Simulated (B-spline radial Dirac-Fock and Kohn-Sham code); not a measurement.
Core and valence levels of Ac⁺

System: the Ac⁺ ion in the configuration [Rn] 7s1 7p1 (an excited configuration); nuclear rms radius 5.6697 fm (A = 227).

Level of theory: ΔSCF Dirac-Fock with Breit, self-energy and vacuum polarisation, finite nucleus, configuration average; a radial B-spline solver. The model has no electron correlation. Energies are counted from the vacuum level. Subshells whose hole state is unreliable or did not converge are left out.

All terms are in eV, carry their sign (relaxation lowers the binding energy) and add up to the binding energy; ⟨r⟩ is the mean radius of the orbital in the initial state.

```
subshell  −ε (Koopmans)  relaxation    Breit  self-energy  vacuum polarisation  binding energy  ⟨r⟩ (bohr)
       K       107524.7     -101.42  -427.59      -298.73                71.17        106768.1       0.014
      L1        20018.1      -60.54   -52.01       -47.71                10.89         19868.8       0.059
      L2        19253.0      -66.15   -86.08        -3.38                 1.10         19098.5       0.048
      L3        15999.2      -60.66   -47.14        -4.25                -0.34         15886.8       0.058
      M1         5078.4      -33.86   -10.03       -11.17                 2.53          5025.8       0.154
      M2         4732.4      -35.37   -17.07        -1.05                 0.28          4679.2       0.146
      M3         3981.2      -32.36    -8.63        -1.09                -0.11          3939.1       0.163
      M4         3430.9      -35.95    -7.42         0.76                -0.12          3388.1       0.141
      M5         3277.2      -34.94    -4.82         0.37                -0.11          3237.7       0.146
      N1         1312.1      -15.14    -2.16        -2.90                 0.66          1292.6       0.337
      N2         1156.9      -15.25    -3.83        -0.20                 0.06          1137.7       0.337
      N3          962.0      -13.66    -1.61        -0.21                -0.04           946.4       0.371
      N4          712.0      -13.85    -1.10         0.24                -0.04           697.3       0.370
      N5          675.6      -13.38    -0.49         0.15                -0.04           661.8       0.381
      N6          346.7      -13.98     0.15         0.21                -0.03           333.1       0.375
      N7          337.7      -13.73     0.42         0.17                -0.03           324.5       0.381
      O1          301.7       -5.69    -0.38        -0.65                 0.15           295.1       0.719
      O2          240.8       -5.42    -0.70         0.00                 0.01           234.6       0.753
      O3          197.2       -4.78    -0.20        -0.01                -0.02           192.2       0.828
      O4          104.9       -4.18    -0.05         0.08                -0.01           100.7       0.945
      O5          98.38       -3.99     0.05         0.06                -0.01           94.49       0.974
      P2          39.28       -1.42    -0.09         0.01                 0.00           37.78       1.800
      P3          31.69       -1.17    -0.01         0.01                 0.00           30.51       2.012
      Q1          11.96       -0.16    -0.01        -0.02                 0.00           11.77       4.035
    Q2,3           7.80       -0.06     0.00         0.00                 0.00            7.74       5.386
```

For the deepest level, K (1s), the Breit terms make up -0.400 % of the binding energy, QED -0.213 % and orbital relaxation -0.095 %.

Spin-orbit splittings: 2p 3211.8 eV, 3p 740.2 eV, 3d 150.5 eV, 4p 191.2 eV, 4d 35.43 eV, 4f 8.58 eV, 5p 42.49 eV, 5d 6.21 eV.

Values without a named source are computed, but for edge energies of neutral atoms, which are taken from tables.
